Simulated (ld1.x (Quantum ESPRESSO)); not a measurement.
## At (Z = 85): RRKJ pseudisation with Wu–Cohen, fully relativistic reference atom.

The input file (ld1.x (Quantum ESPRESSO) 7.5):

```
&input
   title='At', zed=85., rel=2, dft='WC', iswitch=3,
   config='[Xe] 4f14 5d10 6s2 6p5', rel_dist='average',
   nld=3, rlderiv=1.85, eminld=-3.0, emaxld=5.0, deld=0.02
 /
 &inputp
   pseudotype=2, tm=.false., lloc=0,
   nlcc=.true., new_core_ps=.true., rcore=1.10,
   file_pseudopw='At.UPF', file_wfcaegen='ae.wfc', file_wfcncgen='nc.wfc', file_beta='beta', file_chi='chi'
 /
2
6P  2  1   5.00   0.00  1.70  1.70  0.0
6S  1  0   2.00   0.00  1.50  1.50  0.0
 &test
   configts(1)='6s2 6p5'
 /
```

Command:

```bash
ld1.x < At.in > At.out
```

The program printed (shortened: banner, matrices, multipoles, cross overlaps and the repeated all-electron block are left out):

```
Program LD1 v.7.5
     --------------------------- All-electron run ----------------------------

     At
     dirac relativistic calculation

     atomic number is 85.00
     dft =WC   lsd =0 sic =0 latt =0  beta=0.20 tr2=1.0E-14
     Exchange-correlation= WC
                           (   1   4  11   4   0   0   0)
     mesh =1285 r(mesh) = 100.21809 a.u. xmin = -7.00 dx = 0.01250
     1 Ry =  13.60569312 eV, c = 137.03599908

     n l j   nl                  e(Ry)          e(Ha)          e(eV)
     Spin orbit split results
     1 0 0.5 1S 1( 2.00)     -7037.5402     -3518.7701    -95750.6126
     2 0 0.5 2S 1( 2.00)     -1274.5557      -637.2779    -17341.2138
     2 1 0.5 2P 1( 2.00)     -1225.5902      -612.7951    -16675.0048
     2 1 1.5 2P 1( 4.00)     -1034.4234      -517.2117    -14074.0476
     3 0 0.5 3S 1( 2.00)      -310.8971      -155.4486     -4229.9711
     3 1 0.5 3P 1( 2.00)      -288.7494      -144.3747     -3928.6352
     3 1 1.5 3P 1( 4.00)      -245.6552      -122.8276     -3342.3097
     4 0 0.5 4S 1( 2.00)       -73.1907       -36.5953      -995.8098
     4 1 0.5 4P 1( 2.00)       -63.4795       -31.7398      -863.6828
     4 1 1.5 4P 1( 4.00)       -52.7143       -26.3572      -717.2150
     3 2 1.5 3D 1( 4.00)      -209.6506      -104.8253     -2852.4411
     3 2 2.5 3D 1( 6.00)      -200.5920      -100.2960     -2729.1938
     5 0 0.5 5S 1( 2.00)       -13.6496        -6.8248      -185.7116
     5 1 0.5 5P 1( 2.00)       -10.1803        -5.0901      -138.5095
     5 1 1.5 5P 1( 4.00)        -7.9833        -3.9916      -108.6178
     4 2 1.5 4D 1( 4.00)       -36.9919       -18.4959      -503.2999
     4 2 2.5 4D 1( 6.00)       -34.9855       -17.4928      -476.0024
     4 3 2.5 4F 1( 6.00)       -14.4964        -7.2482      -197.2334
     4 3 3.5 4F 1( 8.00)       -14.0191        -7.0095      -190.7395
     5 2 1.5 5D 1( 4.00)        -3.0612        -1.5306       -41.6500
     5 2 2.5 5D 1( 6.00)        -2.7734        -1.3867       -37.7338
     6 0 0.5 6S 1( 2.00)        -1.4177        -0.7089       -19.2895
     6 1 0.5 6P 1( 1.67)        -0.6537        -0.3269        -8.8944
     6 1 1.5 6P 1( 3.33)        -0.4342        -0.2171        -5.9083
     Averaged results
     1 0     1S 1( 2.00)     -7037.5402     -3518.7701    -95750.6126
     2 0     2S 1( 2.00)     -1274.5557      -637.2779    -17341.2138
     2 1     2P 1( 6.00)     -1098.1457      -549.0728    -14941.0333
     3 0     3S 1( 2.00)      -310.8971      -155.4486     -4229.9711
     3 1     3P 1( 6.00)      -260.0199      -130.0100     -3537.7515
     4 0     4S 1( 2.00)       -73.1907       -36.5953      -995.8098
     4 1     4P 1( 6.00)       -56.3027       -28.1514      -766.0376
     3 2     3D 1(10.00)      -204.2154      -102.1077     -2778.4927
     5 0     5S 1( 2.00)       -13.6496        -6.8248      -185.7116
     5 1     5P 1( 6.00)        -8.7156        -4.3578      -118.5817
     4 2     4D 1(10.00)       -35.7881       -17.8940      -486.9214
     4 3     4F 1(14.00)       -14.2236        -7.1118      -193.5226
     5 2     5D 1(10.00)        -2.8885        -1.4443       -39.3003
     6 0     6S 1( 2.00)        -1.4177        -0.7089       -19.2895
     6 1     6P 1( 5.00)        -0.5074        -0.2537        -6.9037

     final scf error:  9.6E-15 reached in  28 iterations

     Etot =  -45852.456328 Ry,  -22926.228164 Ha, -623854.449732 eV

     Ekin =   54158.272658 Ry,   27079.136329 Ha,  736860.837858 eV
     Encl = -116701.399533 Ry,  -58350.699766 Ha,-1587803.429067 eV
     Eh   =   17519.250548 Ry,    8759.625274 Ha,  238361.546703 eV
     Exc  =    -828.580001 Ry,    -414.290001 Ha,  -11273.405226 eV

     normalization and overlap integrals

     s(1S/1S) =  1.000000  <r> =   0.0153  <r2> =    0.0003  r(max) =   0.0093
     s(2S/2S) =  1.000000  <r> =   0.0636  <r2> =    0.0049  r(max) =   0.0541
     s(2P/2P) =  1.000000  <r> =   0.0520  <r2> =    0.0034  r(max) =   0.0400
     s(2P/2P) =  1.000000  <r> =   0.0613  <r2> =    0.0046  r(max) =   0.0477
     s(3S/3S) =  1.000000  <r> =   0.1653  <r2> =    0.0314  r(max) =   0.1526
     s(3P/3P) =  1.000000  <r> =   0.1559  <r2> =    0.0284  r(max) =   0.1433
     s(3P/3P) =  1.000000  <r> =   0.1728  <r2> =    0.0347  r(max) =   0.1584
     s(4S/4S) =  1.000000  <r> =   0.3631  <r2> =    0.1489  r(max) =   0.3438
     s(4P/4P) =  1.000000  <r> =   0.3633  <r2> =    0.1503  r(max) =   0.3395
     s(4P/4P) =  1.000000  <r> =   0.3983  <r2> =    0.1803  r(max) =   0.3753
     s(3D/3D) =  1.000000  <r> =   0.1498  <r2> =    0.0263  r(max) =   0.1234
     s(3D/3D) =  1.000000  <r> =   0.1549  <r2> =    0.0280  r(max) =   0.1281
     s(5S/5S) =  1.000000  <r> =   0.7891  <r2> =    0.6970  r(max) =   0.7370
     s(5P/5P) =  1.000000  <r> =   0.8346  <r2> =    0.7839  r(max) =   0.7652
     s(5P/5P) =  1.000000  <r> =   0.9206  <r2> =    0.9540  r(max) =   0.8456
     s(4D/4D) =  1.000000  <r> =   0.4001  <r2> =    0.1847  r(max) =   0.3614
     s(4D/4D) =  1.000000  <r> =   0.4111  <r2> =    0.1948  r(max) =   0.3706
     s(4F/4F) =  1.000000  <r> =   0.4150  <r2> =    0.2045  r(max) =   0.3270
     s(4F/4F) =  1.000000  <r> =   0.4209  <r2> =    0.2102  r(max) =   0.3312
     s(5D/5D) =  1.000000  <r> =   1.1032  <r2> =    1.3977  r(max) =   0.9463
     s(5D/5D) =  1.000000  <r> =   1.1407  <r2> =    1.4958  r(max) =   0.9825
     s(6S/6S) =  1.000000  <r> =   1.9568  <r2> =    4.3184  r(max) =   1.7243
     s(6P/6P) =  1.000000  <r> =   2.3699  <r2> =    6.4329  r(max) =   1.9785
     s(6P/6P) =  1.000000  <r> =   2.7460  <r2> =    8.6852  r(max) =   2.2702

     ------------------------ End of All-electron run ------------------------

     --------------------- Generating NC pseudopotential ---------------------

      Generating local pot.: lloc=0, matching radius rcloc =   1.5000

      Computing core charge for nlcc:

       r > 1.11 : true rho core
      Core charge pseudized with two Bessel functions
      Integrated core pseudo-charge :  28.29

     Fully relativistic calculation: |psi|^2

     Wfc 6P LC norm =  0.99990020 SC norm =  0.00009927 missing  0.00000053

     Wfc 6P LC norm =  0.99992698 SC norm =  0.00006370 missing  0.00000932

      Wfc   6P  rcut= 1.703  Estimated cut-off energy=       58.74 Ry
      This function has    0 nodes for 0 < r <    1.703

      Wfc   6P  rcut= 1.703  Estimated cut-off energy=       57.63 Ry
      This function has    0 nodes for 0 < r <    1.703

     ------------------- End of pseudopotential generation -------------------

     Computing logarithmic derivative in   1.84710
     Computing logarithmic derivative in   1.84710
     Computing the partial wave expansion
       no projector for channel:   0
     R is outside the sphere for l=    1 j= 0.50
     R is outside the sphere for l=    1 j= 1.50

     ---------------------- Testing the pseudopotential ----------------------

     At
     dirac relativistic calculation

     atomic number is 85.00   valence charge is  7.00
     dft =WC   lsd =0 sic =0 latt =0  beta=0.20 tr2=1.0E-14
     mesh =1285 r(mesh) = 100.21809 xmin = -7.00 dx = 0.01250

     n l  j  nl             e AE (Ry)       e PS (Ry)    De AE-PS (Ry)
     1 0 0.5 6S   1( 2.00)       -1.41775       -1.41775        0.00000
     2 1 0.5 6P   1( 1.67)       -0.65373       -0.65372       -0.00001
     2 1 1.5 6P   1( 3.33)       -0.43425       -0.43425        0.00000

     eps = 1.2E-15  iter =  9

     Etot =  -45852.456328 Ry,  -22926.228164 Ha, -623854.449732 eV
     Etotps =   -91.079039 Ry,     -45.539519 Ha,   -1239.193452 eV

     Ekin =       6.272486 Ry,       3.136243 Ha,      85.341514 eV
     Encl =     -41.587368 Ry,     -20.793684 Ha,    -565.824967 eV
     Ehrt =      18.200247 Ry,       9.100124 Ha,     247.626976 eV
     Ecxc =     -74.313603 Ry,     -37.156801 Ha,   -1011.088071 eV
     (Ecc =     -68.382770 Ry,     -34.191385 Ha,    -930.394990 eV)
     Epseu=       0.349199 Ry,       0.174600 Ha,       4.751096 eV

     ---------------------- End of pseudopotential test ----------------------
```

Generation and configuration tests took about 1.5 s on one core of a shared server CPU.
